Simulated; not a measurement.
Nudged elastic band run: CH5BF2O

input.yaml

```yaml
crystal:
  periodic: [false, false, false]
  atoms:
    - { symbol: B, position_ang: [0.145343, -0.065169, 0.039381] }
    - { symbol: H, position_ang: [0.27181, 0.677783, 1.007004] }
    - { symbol: F, position_ang: [1.257683, -0.404404, -0.672809] }
    - { symbol: F, position_ang: [-0.986241, 0.095956, -0.722268] }
    - { symbol: O, position_ang: [-0.193902, -1.569748, 0.881362] }
    - { symbol: C, position_ang: [-0.525579, -2.686337, 0.024892] }
    - { symbol: H, position_ang: [0.336668, -2.805568, -0.654257] }
    - { symbol: H, position_ang: [-0.651747, -3.598139, 0.639452] }
    - { symbol: H, position_ang: [-1.434753, -2.473194, -0.571414] }
    - { symbol: H, position_ang: [-0.93688, -1.37928, 1.488257] }
basis:
  gaussian: { orbitals: def2-SVP }
hamiltonian:
  xc: pbe
  dispersion: d4
neb:
  order_check: false
  images: 4
  f_tol: 0.03
  max_iterations: 60
  climbing: false
  final_atoms:
    - { symbol: B, position_ang: [0.32785048, -0.50574513, -0.55473903] }
    - { symbol: H, position_ang: [-0.88083625, -0.03170742, 2.05749351] }
    - { symbol: F, position_ang: [1.35931343, 0.3361336, -0.58876979] }
    - { symbol: F, position_ang: [-0.88786033, -0.033937, -0.86487071] }
    - { symbol: O, position_ang: [0.54456303, -1.79872542, -0.23219311] }
    - { symbol: C, position_ang: [-0.52245068, -2.73663423, -0.16561107] }
    - { symbol: H, position_ang: [-0.11918314, -3.73831926, -0.41365314] }
    - { symbol: H, position_ang: [-0.94206921, -2.77064944, 0.86297488] }
    - { symbol: H, position_ang: [-1.34180435, -2.48620576, -0.87152167] }
    - { symbol: H, position_ang: [-0.25512097, -0.44230995, 2.23049013] }
  initial_path:
    images:
      - { positions_ang: [[0.145343, -0.065169, 0.039381], [0.27181, 0.677783, 1.007004], [1.257683, -0.404404, -0.672809], [-0.986241, 0.095956, -0.722268], [-0.193902, -1.569748, 0.881362], [-0.525579, -2.686337, 0.024892], [0.336668, -2.805568, -0.654257], [-0.651747, -3.598139, 0.639452], [-1.434753, -2.473194, -0.571414], [-0.93688, -1.37928, 1.488257]] }
      - { positions_ang: [[0.05180587, -0.03574207, 0.00441032], [0.14757269, 0.42810763, 1.20039755], [1.16690405, -0.22069263, -0.70216833], [-1.09188437, 0.02684663, -0.70081167], [-0.0782776, -1.57763565, 0.74188624], [-0.51948043, -2.70737717, -0.00126116], [0.29239274, -3.11094705, -0.42112611], [-0.94459159, -3.37595444, 0.61303454], [-1.19963624, -2.48593316, -0.77163639], [-0.54240312, -1.1487721, 1.49687502]] }
      - { positions_ang: [[-0.04173125, -0.00631514, -0.03056037], [0.02333539, 0.17843226, 1.39379109], [1.0761251, -0.03698125, -0.73152765], [-1.19752774, -0.04226274, -0.67935534], [0.0373468, -1.5855233, 0.60241049], [-0.51338186, -2.72841734, -0.02741432], [0.24811748, -3.41632609, -0.18799522], [-1.23743619, -3.15376988, 0.58661708], [-0.96451949, -2.49867231, -0.97185878], [-0.14792624, -0.9182642, 1.50549304]] }
      - { positions_ang: [[-0.00522976, -0.09443037, -0.14938438], [-0.20719387, 0.03653417, 1.60388899], [1.09645118, 0.11112627, -0.71471981], [-1.17785161, -0.06824134, -0.70787588], [0.18503981, -1.63131878, 0.37969947], [-0.5127562, -2.73847678, -0.06551494], [0.15694725, -3.60287634, -0.13987445], [-1.29550063, -2.98827197, 0.63132165], [-0.94592976, -2.50127467, -1.03188032], [-0.01157443, -0.73087019, 1.65393966]] }
      - { positions_ang: [[0.16131036, -0.30008775, -0.3520617], [-0.54401506, 0.00241338, 1.83069125], [1.2278823, 0.22362994, -0.6517448], [-1.03285597, -0.05108917, -0.7863733], [0.36480142, -1.7150221, 0.07375318], [-0.51760344, -2.73755551, -0.115563], [0.01888206, -3.6705978, -0.2767638], [-1.11878492, -2.87946071, 0.74714827], [-1.14386705, -2.49374021, -0.951701], [-0.1333477, -0.58659007, 1.9422149]] }
      - { positions_ang: [[0.32785048, -0.50574513, -0.55473903], [-0.88083625, -0.03170742, 2.05749351], [1.35931343, 0.3361336, -0.58876979], [-0.88786033, -0.033937, -0.86487071], [0.54456303, -1.79872542, -0.23219311], [-0.52245068, -2.73663423, -0.16561107], [-0.11918314, -3.73831926, -0.41365314], [-0.94206921, -2.77064944, 0.86297488], [-1.34180435, -2.48620576, -0.87152167], [-0.25512097, -0.44230995, 2.23049013]] }
```

Run as:

```bash
$ dft run input.yaml --threads 2 --pin off --max-ram 3072MiB --backend cpu --events-out ev --progress --plain --runs-dir out
```

Output, in part (warnings, iteration lines, the closing report on the highest movable image, with atoms numbered from 0):

```
NEB end point (image 0): max|allowed force component| = 9.124e-3 eV/Å (the criterion of neb.relax_end_points is 1.000e-2)
NEB end point (image 5): max|allowed force component| = 2.087e-2 eV/Å (the criterion of neb.relax_end_points is 1.000e-2)
NEB iter   1: max|band force component| = 7.885e0 eV/Å  barrier→ = 2.3742 eV  barrier← = 3.0664 eV  Δτ_max = 0.2000 Å  (158 SCF iters)
NEB iter   2: max|band force component| = 5.038e0 eV/Å  barrier→ = 0.9639 eV  barrier← = 1.6561 eV  Δτ_max = 0.1942 Å  (137 SCF iters)
NEB iter   3: max|band force component| = 5.099e0 eV/Å  barrier→ = 0.6828 eV  barrier← = 1.3750 eV  Δτ_max = 0.1022 Å  (123 SCF iters)
NEB iter   4: max|band force component| = 1.065e0 eV/Å  barrier→ = 0.4614 eV  barrier← = 1.1535 eV  Δτ_max = 0.2000 Å  (122 SCF iters)
NEB iter   5: max|band force component| = 1.301e0 eV/Å  barrier→ = 0.4493 eV  barrier← = 1.1415 eV  Δτ_max = 0.0792 Å  (120 SCF iters)
NEB iter   6: max|band force component| = 4.809e-1 eV/Å  barrier→ = 0.4088 eV  barrier← = 1.1009 eV  Δτ_max = 0.0293 Å  (116 SCF iters)
NEB iter   7: max|band force component| = 1.300e-1 eV/Å  barrier→ = 0.3722 eV  barrier← = 1.0644 eV  Δτ_max = 0.0438 Å  (116 SCF iters)
NEB iter   8: max|band force component| = 1.622e-1 eV/Å  barrier→ = 0.3634 eV  barrier← = 1.0555 eV  Δτ_max = 0.0218 Å  (116 SCF iters)
NEB iter   9: max|band force component| = 1.021e-1 eV/Å  barrier→ = 0.3418 eV  barrier← = 1.0340 eV  Δτ_max = 0.0218 Å  (113 SCF iters)
NEB iter  10: max|band force component| = 6.758e-2 eV/Å  barrier→ = 0.3576 eV  barrier← = 1.0498 eV  Δτ_max = 0.0218 Å  (118 SCF iters)
NEB iter  11: max|band force component| = 4.101e-2 eV/Å  barrier→ = 0.3613 eV  barrier← = 1.0534 eV  Δτ_max = 0.0218 Å  (116 SCF iters)
NEB iter  12: max|band force component| = 3.870e-2 eV/Å  barrier→ = 0.3645 eV  barrier← = 1.0567 eV  Δτ_max = 0.0218 Å  (117 SCF iters)
NEB iter  13: max|band force component| = 4.344e-2 eV/Å  barrier→ = 0.3668 eV  barrier← = 1.0589 eV  Δτ_max = 0.0437 Å  (116 SCF iters)
NEB iter  14: max|band force component| = 5.332e-2 eV/Å  barrier→ = 0.3412 eV  barrier← = 1.0333 eV  Δτ_max = 0.0218 Å  (111 SCF iters)
NEB iter  15: max|band force component| = 5.787e-2 eV/Å  barrier→ = 0.3218 eV  barrier← = 1.0140 eV  Δτ_max = 0.0109 Å  (114 SCF iters)
NEB iter  16: max|band force component| = 5.862e-2 eV/Å  barrier→ = 0.3233 eV  barrier← = 1.0155 eV  Δτ_max = 0.0109 Å  (116 SCF iters)
NEB iter  17: max|band force component| = 6.133e-2 eV/Å  barrier→ = 0.3108 eV  barrier← = 1.0029 eV  Δτ_max = 0.0218 Å  (111 SCF iters)
NEB iter  18: max|band force component| = 6.597e-2 eV/Å  barrier→ = 0.2960 eV  barrier← = 0.9881 eV  Δτ_max = 0.0218 Å  (115 SCF iters)
NEB iter  19: max|band force component| = 6.962e-2 eV/Å  barrier→ = 0.2859 eV  barrier← = 0.9781 eV  Δτ_max = 0.0218 Å  (113 SCF iters)
NEB iter  20: max|band force component| = 7.268e-2 eV/Å  barrier→ = 0.2731 eV  barrier← = 0.9652 eV  Δτ_max = 0.0437 Å  (114 SCF iters)
NEB iter  21: max|band force component| = 7.909e-2 eV/Å  barrier→ = 0.2455 eV  barrier← = 0.9377 eV  Δτ_max = 0.0873 Å  (112 SCF iters)
NEB iter  22: max|band force component| = 8.139e-2 eV/Å  barrier→ = 0.2388 eV  barrier← = 0.9310 eV  Δτ_max = 0.0437 Å  (110 SCF iters)
NEB iter  23: max|band force component| = 8.207e-2 eV/Å  barrier→ = 0.2254 eV  barrier← = 0.9176 eV  Δτ_max = 0.0218 Å  (113 SCF iters)
NEB iter  24: max|band force component| = 2.021e-1 eV/Å  barrier→ = 0.2195 eV  barrier← = 0.9117 eV  Δτ_max = 0.0109 Å  (114 SCF iters)
NEB iter  25: max|band force component| = 2.150e-2 eV/Å  barrier→ = 0.2159 eV  barrier← = 0.9081 eV  Δτ_max = 0.0000 Å  (226 SCF iters)
Total energy: -9261.33503107 eV, -340.3477848336 hartree
Atom 0 at     0.052389    -0.042824    -0.025300 Å, force    -0.114446     0.348423     0.145632 eV/Å
Atom 1 at    -0.387747     0.382837     1.070688 Å, force     0.059244     0.215010    -0.267670 eV/Å
Atom 2 at     1.297505     0.357773    -0.368729 Å, force     0.032482    -0.034842    -0.104523 eV/Å
Atom 3 at    -0.857500    -0.148015    -1.036629 Å, force     0.022511    -0.017364    -0.059068 eV/Å
Atom 4 at     0.245295    -1.671730     0.575487 Å, force    -0.121704     0.025988     0.236922 eV/Å
Atom 5 at    -0.582164    -2.744016     0.059666 Å, force    -0.017917     0.011572     0.054064 eV/Å
Atom 6 at     0.052698    -3.404325    -0.560753 Å, force     0.059908     0.106271     0.028135 eV/Å
Atom 7 at    -0.984292    -3.325037     0.909740 Å, force    -0.024503    -0.067592    -0.014827 eV/Å
Atom 8 at    -1.403384    -2.334623    -0.560052 Å, force     0.004759     0.029662     0.025170 eV/Å
Atom 9 at    -0.150399    -1.278141     1.395483 Å, force     0.099665    -0.617129    -0.043835 eV/Å
Dipole moment:    -0.312603    -0.774249     0.399953 e Å
```

The forces met the threshold. No image climbed, so the highest image needn't sit at the top of the path. A band with more images between the same ends climbed to 0.89 eV, so this one has probably stepped over the top. The orbitals stay closed-shell, which can raise the energy where a bond breaks towards radicals; this wasn't checked here.

Final band (atoms are numbered from 1 in the order of the input):

| image | path coordinate (Å) | energy (kcal/mol) | B1–H2 (Å) | O5–H10 (Å) | H2–H10 (Å) |
| --- | --- | --- | --- | --- | --- |
| 0 | 0.00 | 0.0 | 1.23 | 0.98 | 2.43 |
| 1 | 0.92 | 0.7 | 1.23 | 0.98 | 2.19 |
| 2 | 1.83 | 5.0 | 1.26 | 0.99 | 1.71 |
| 3 | 2.75 | 4.6 | 1.76 | 1.68 | 0.86 |
| 4 | 3.66 | -15.2 | 2.58 | 2.49 | 0.77 |
| 5 | 4.58 | -16.0 | 2.92 | 2.92 | 0.77 |

The run took 2.4 min on 2 threads of Arm Neoverse V2, on a shared host, peak memory 0.12 GiB.
